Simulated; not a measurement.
Start from `OC1(S)C[SiH2]1` and change one atom or group to get `CC1(O)C[SiH2]1`.

PBE0-D4/def2-TZVP geometries, multiplicity 1. Each molecule was computed in one conformer, which needn't be the lowest.

```tsv
property	`OC1(S)C[SiH2]1`
HOMO energy (B3LYP/def2-TZVPP) / eV	-6.49
LUMO energy (ωB97M-V/def2-TZVPP) / eV	1.50
HOMO energy (ωB97M-V/def2-TZVPP) / eV	-8.83
LUMO energy (B3LYP/def2-TZVPP) / eV	-0.42
size of the dipole moment (PBE/def2-TZVPP) / D	0.67
HOMO–LUMO gap (B3LYP/def2-TZVPP) / eV	6.07
```

Problem. What does the change do to each property? (Estimate.)

Solution. The program gave:
```tsv
property	`CC1(O)C[SiH2]1`	shift
HOMO energy (B3LYP/def2-TZVPP) / eV	-6.17	0.32
LUMO energy (ωB97M-V/def2-TZVPP) / eV	1.75	0.25
HOMO energy (ωB97M-V/def2-TZVPP) / eV	-8.51	0.32
LUMO energy (B3LYP/def2-TZVPP) / eV	-0.11	0.31
size of the dipole moment (PBE/def2-TZVPP) / D	1.19	0.52
HOMO–LUMO gap (B3LYP/def2-TZVPP) / eV	6.05	-0.02
```

The zero-point energy changes by 74.2 kJ/mol with +6 modes. Dipoles are sizes alone; their direction can turn.

Positive LUMOs are unbound, so they and the gaps depend on the basis.

B3LYP here is the variant with VWN-RPA as its local correlation; programs differ in this.

Wall-clock times of runs on species here (11 to 13 atoms): PBE0-D4/def2-TZVPP single point (2 runs), 3.6 to 3.9 s each; PBE0-D4/def2-TZVP vibrational analysis (2 runs), 2.1 to 3.1 min each. They ran on 4 threads of Arm Neoverse V2 (where recorded). Some hosts were shared with other jobs. The program was a development build.
